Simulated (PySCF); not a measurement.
**NMR parameters of Hf(C5H4CCH)Cl3**

Hf(C5H4CCH)Cl3, C7H5Cl3Hf, point group C1.

Bonds: Hf1-C2, Hf1-C5, Hf1-C6, Hf1-C7, Hf1-C8, Hf1-Cl14, Hf1-Cl15, Hf1-Cl16, C2-C3, C2-C5, C2-C8, C3-C4, C5-C6, C6-C7, C7-C8. C4 carries H9; C5 carries H10; C6 carries H11; C7 carries H12; C8 carries H13.

GIAO calculations in PySCF 2.14.0 with density-fitted response routines on the PBE0-D3(BJ)/def2-SVP structure: isolated species, scalar relativity only through the core potential, equivalent atoms averaged; basis pcSseg-1 (def2-TZVP on Hf).

**Question.** Give the isotropic shieldings (ppm) with B3LYP, PBE0.

**Answer.** 
```csv
atoms,environment,B3LYP,PBE0
Cl14/Cl15/Cl16,chlorine bonded to Hf,534,559
C5/C8,"carbon bonded to 2 C, Hf, H",53.5,59.6
C6/C7,"carbon bonded to 2 C, Hf, H",59.6,65.4
C2,"carbon bonded to 3 C, Hf",65.6,71.7
C4,"carbon bonded to C, H",87.4,89.9
C3,carbon bonded to 2 C,101.2,106.0
H10/H13,"hydrogen on a carbon bonded to 2 C, Hf",24.62,24.38
H11/H12,"hydrogen on a carbon bonded to 2 C, Hf",25.01,24.78
H9,hydrogen on a carbon bonded to C,28.04,27.82
HOMO–LUMO gap (eV),–,5.11,5.51
```

**Question.** And the chemical shifts, against references computed in the same way?

**Answer.** 
```
         atoms  nucleus, reference  B3LYP   PBE0
Cl14/Cl15/Cl16           35Cl, HCl    396    384
         C5/C8            13C, TMS  125.8  124.8
         C6/C7            13C, TMS  119.7  119.0
            C2            13C, TMS  113.7  112.7
            C4            13C, TMS   91.8   94.5
            C3            13C, TMS   78.0   78.4
       H10/H13             1H, TMS   6.77   6.88
       H11/H12             1H, TMS   6.37   6.49
            H9             1H, TMS   3.34   3.45
```

**Question.** Which part of the shielding of Cl14/Cl15/Cl16 depends on the functional?

**Answer.** Diamagnetic: B3LYP 1149, PBE0 1149 ppm; paramagnetic: B3LYP -615, PBE0 -590 ppm. The diamagnetic part, set mainly by inner electrons, hardly moves; the paramagnetic part goes with low-lying magnetically allowed excitations and carries the spread.

Hf is described by an effective core potential, so it has no shielding of its own here; spin–orbit effects on the atoms bonded to it, which can be large, are absent, and the values of these neighbours are rough. The averaged Cl atoms aren't alike in the static structure (σ from 511 to 549 ppm); the average presumes fast exchange among these sites.

Wall times with 16 atoms in the input: B3LYP/pcSseg-1 Hf:def2-TZVP NMR shielding, 92 s; PBE0/pcSseg-1 Hf:def2-TZVP NMR shielding, 2.2 min. They ran on one thread of AMD EPYC. Each time covers all that its run computed. The hosts were shared with other jobs, which can slow a run.
